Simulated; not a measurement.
`C[SiH2]B(O)Cl` and `OB(S)Cl` differ in one atom or group.

PBE0-D4/def2-TZVP geometries, multiplicity 1. Each molecule was computed in one conformer, which needn't be the lowest.

| property | `C[SiH2]B(O)Cl` |
| --- | --- |
| HOMO–LUMO gap (B3LYP/def2-TZVPP) / eV | 6.55 |
| HOMO energy (ωB97M-V/def2-TZVPP) / eV | -10.11 |
| HOMO–LUMO gap (PBE0/def2-TZVPP) / eV | 6.93 |
| HOMO energy (PBE/def2-TZVPP) / eV | -6.68 |
| HOMO energy (PBE0/def2-TZVPP) / eV | -7.96 |
| size of the dipole moment (PBE/def2-TZVPP) / D | 1.91 |

Task: What does the change do to each property? (Best estimate.)

Result: The calculation gave: 
```csv
property,`OB(S)Cl`,shift
HOMO–LUMO gap (B3LYP/def2-TZVPP) / eV,7.42,0.87
HOMO energy (ωB97M-V/def2-TZVPP) / eV,-10.10,0.01
HOMO–LUMO gap (PBE0/def2-TZVPP) / eV,7.88,0.95
HOMO energy (PBE/def2-TZVPP) / eV,-6.68,0.00
HOMO energy (PBE0/def2-TZVPP) / eV,-7.93,0.03
size of the dipole moment (PBE/def2-TZVPP) / D,1.61,-0.30
```

Dipoles are sizes alone; their direction can turn.

B3LYP here is the variant with VWN-RPA as its local correlation; programs differ in this.

Positive LUMOs are unbound, so they and the gaps depend on the basis.

Wall times of runs on species here (6 to 11 atoms): PBE0-D4/def2-TZVPP single point (2 runs), 2.5 to 2.7 s each on 2 to 4 threads; PBE0-D4/def2-TZVP vibrational analysis, 72 s on 2 threads. The processor was Arm Neoverse V2 (where recorded). Some hosts were shared, and the program was a development build.
